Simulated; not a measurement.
The structure below was handed to an optimiser as a first guess. [trisilane]+ (intended: bonds 8 H–Si, 2 Si–Si), flat 2D drawing taken as the geometry.

```xyz
11

Si    -2.3165    -0.0001     0.0000
Si    -0.0001    -0.0001     0.0000
Si     2.3162    -0.0001     0.0000
H     -3.7803    -0.0001     0.0000
H     -2.3165     1.4651     0.0000
H     -2.3165    -1.4654     0.0000
H     -0.0001    -1.4732     0.0000
H     -0.0001     1.4728     0.0000
H      3.7814    -0.0001     0.0000
H      2.3162     1.4651     0.0000
H      2.3162    -1.4638     0.0000
```
Charge +1, spin multiplicity 2.

Q: Describe the outcome of relaxing it with PBE0/def2-TZVP, unrestricted.

A: After 41 energy evaluations the energy has fallen by 75.1 kcal/mol and it ends as separated H5Si2 + H3Si (closest contact H8···H10 12.4 Å, total charge +1). Against the intended bonding: No longer counted as bonds: Si2–Si3 (2.32 → 13.93 Å). The end point (C2v): no bound minimum reached, the pieces drift apart (imaginary modes left, in cm⁻¹: 4103i, 123i and several near zero; the symmetry of the start keeps all atoms in one plane).

Final geometry:
```xyz
11

Si    -6.5550     0.0006     0.0000
Si    -4.2911     0.0006     0.0000
Si     9.6400    -0.0008     0.0000
H     -8.0474    -0.0002     0.0000
H     -6.2874     1.5086     0.0000
H     -6.2867    -1.5073     0.0000
H     -3.5438    -1.2767     0.0000
H     -3.5435     1.2776     0.0000
H     11.1096     0.0057     0.0000
H      8.8970     1.2678     0.0000
H      8.9082    -1.2759     0.0000
```

Another start of this set ends 102.5 kcal/mol lower at this level (the intended structure, bonds 8 H–Si, 2 Si–Si; C2). <S²> is 1.31 against 0.75 for a pure state, so the energy is that of a mixture of spin states. An imaginary wavenumber of thousands of cm⁻¹ is too large for a motion of nuclei on one smooth surface; it usually comes from a determinant near an instability or a crossing of states. The dipole (8.8 D) is far too small for the charge to sit on one piece: it is shared between the two, which is the delocalisation error of the functional. The repulsion of these partial charges keeps pushing the pieces apart; a real ion and a neutral radical would not repel like this. Bonds are judged by distance (1.2 times the sum of covalent radii, 1.32 for bridging hydrogen, 1.5 where pieces are held stiffly; atoms across a flat four-ring of two O, N, S or halogen bridges, and doubly bridged s-block atoms, are not joined).
